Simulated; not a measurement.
Task: The mean radii <r> (bohr) of the occupied orbitals of an atom or ion are listed with their occupations. Calculated with a radial shooting solver on a logarithmic mesh with Libxc functionals: Dirac Kohn-Sham, BLYP, spin-unpolarised, spherical densities, finite nucleus; Fermi nuclear charge, rms radius of each element as measured or else 0.836 A^(1/3) + 0.57 fm.

| orbital | occ. | <r> |
|---|---|---|
| 1s1/2 | 2 | 0.01215 |
| 2s1/2 | 1 | 0.04844 |

Name the element and its charge. Open shells, if any, fill j = l - 1/2 first.

Result: Z = 99, einsteinium, charge +96: Es96+ in [He] 2s1. The 1s radius gives Z: for a bare nucleus <r> = (2 gamma + 1)/(2Z) with gamma = sqrt(1 - (Z/c)^2), 0.01203 bohr for Z = 99, and screening makes it slightly larger (0.01215 here). The occupations add up to 3, and the charge is Z minus that.

The run behind this took 0.02 s of wall time on one thread (processor not recorded).
